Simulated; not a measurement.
The fermium ion Fm50+, configuration [Kr] 4d10 4f4 (the NIST ground configuration). All-electron calculation, scalar-relativistic Kohn-Sham, r2SCAN, spin-polarised, spherical densities, finite nucleus; open shells are filled with parallel spins first (spin-orbit coupling, left out, can overturn this in heavy ions); meta-GGA in the generalised Kohn-Sham scheme; Fermi nuclear charge, rms radius 5.89 fm (estimated from 0.836 A^(1/3) + 0.57 fm). Program: a radial shooting solver on a logarithmic mesh with Libxc functionals.

Unscreened Slater integrals over Kohn-Sham orbitals (cm^-1). They are taken over the spin-up orbitals.

| integral | value |
|---|---|
| F0(4f,4f) | 743440 |
| F2(4f,4f) | 399900 |
| F4(4f,4f) | 262620 |
| F6(4f,4f) | 192710 |
| F0(4f,4d) | 704080 |
| F2(4f,4d) | 350350 |
| F4(4f,4d) | 227380 |
| G1(4f,4d) | 351310 |
| G3(4f,4d) | 245240 |
| G5(4f,4d) | 181080 |
| F0(4f,4p) | 706130 |
| F2(4f,4p) | 356000 |
| G2(4f,4p) | 278320 |
| G4(4f,4p) | 205650 |
| F0(4f,4s) | 733820 |
| G3(4f,4s) | 262610 |
| F0(4d,4d) | 682820 |
| F2(4d,4d) | 347530 |
| F4(4d,4d) | 236640 |
| F0(4d,4p) | 683810 |
| F2(4d,4p) | 349620 |
| G1(4d,4p) | 435890 |
| G3(4d,4p) | 278900 |
| F0(4d,4s) | 706390 |
| G2(4d,4s) | 351160 |
| F0(4p,4p) | 686760 |
| F2(4p,4p) | 356630 |
| F0(4p,4s) | 709020 |
| G1(4p,4s) | 470410 |
| F0(4s,4s) | 734860 |

Derived for the open shells (J is the average intra-shell exchange parameter used in DFT+U). 4f: F4/F2 = 0.657, F6/F2 = 0.482, J = (286 F2 + 195 F4 + 250 F6)/6435 = 33220 cm^-1.

Time and hardware: the run behind this needed 0.18 s of wall time on one thread (processor not recorded).
